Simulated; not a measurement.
The numbers below are computed, except where a source is named.
Exchange-correlation energy per electron (eV) across the periodic table, ions of charge +3 in their NIST ground configurations, period by period with the f blocks last; some elements are not shown. Level of theory: scalar-relativistic Kohn-Sham, LDA (Slater exchange, Perdew-Wang correlation), spin-unpolarised, spherical densities, finite nucleus; Fermi nuclear charge, rms radius of each element as measured or else 0.836 A^(1/3) + 0.57 fm (a radial shooting solver on a logarithmic mesh with Libxc functionals).

B -35.79  C -32.31  N -32.29  O -33.46  F -35.29  Ne -37.52
Mg -42.73  Al -45.60  Si -46.34  P -47.31  S -48.33  Cl -49.46  Ar -50.69
K -52.00  Ca -53.38  Sc -54.83  Ti -56.11  V -57.45  Cr -58.85  Mn -60.30  Fe -61.79  Co -63.32  Ni -64.89  Cu -66.49  Zn -68.13  Ga -69.80  Ge -70.99  As -72.19  Se -73.33  Br -74.49  Kr -75.65
Rb -76.83  Sr -78.01  Zr -80.29  Nb -81.38  Mo -82.50  Tc -83.64  Ru -84.79  Rh -85.96  Pd -87.15  Ag -88.35  Cd -89.56  In -90.80  Sn -91.81  Sb -92.82  Te -93.80  I -94.78  Xe -95.77
Cs -96.76  Ba -97.76  Lu -116.3  Hf -117.4  Ta -118.6  W -119.7  Re -120.9  Os -122.0  Ir -123.2  Pt -124.3  Au -125.5  Hg -126.7  Tl -127.9  Pb -128.9  Bi -130.0  Po -131.1  At -132.1  Rn -133.2
Fr -134.3  Ra -135.3  Lr -153.4  Rf -154.6  Db -155.8  Sg -157.1  Bh -158.3  Hs -159.5
La -98.77  Ce -99.92  Pr -101.1  Nd -102.3  Pm -103.5  Sm -104.7  Eu -105.9  Gd -107.2  Tb -108.4  Dy -109.7  Ho -111.0  Er -112.3  Tm -113.6  Yb -115.0
Ac -136.4  Th -137.5  Pa -138.6  U -139.8  Np -141.0  Pu -142.1  Am -143.3  Cm -144.5  Bk -145.8  Cf -147.0  Es -148.2  Fm -149.5  Md -150.8  No -152.1

Cost: 102 timed runs behind this took 0.04 to 5.1 s of wall time each (median 0.15 s), on one thread (processor not recorded).
